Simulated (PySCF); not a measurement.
All values below come from TPSSh-D3(BJ)/def2-TZVP // TPSS-D3(BJ)/def2-SVP (PySCF). All species are isolated molecules in the gas phase. 

Reference species: [Cu(CO)(CH3)] (neutral, multiplicity 1).

| Property | Result |
|---|---|
| LUMO | -2.68 eV |
| HOMO–LUMO gap | 3.35 eV |
| HOMO | -6.03 eV |
| coordination number | 2 |

Changed species: [Cu(NH3)(Cl)] (L = NH3, X = Cl; the reference has L = CO, X = CH3).

**Question.** What does the change do to the LUMO, HOMO–LUMO gap, HOMO and coordination number?

**Answer.** the LUMO goes up by 1.51 eV, to -1.17 eV; the HOMO–LUMO gap rises by 1.16 eV, to 4.51 eV; the HOMO increases by 0.35 eV, to -5.68 eV; the coordination number hardly moves.
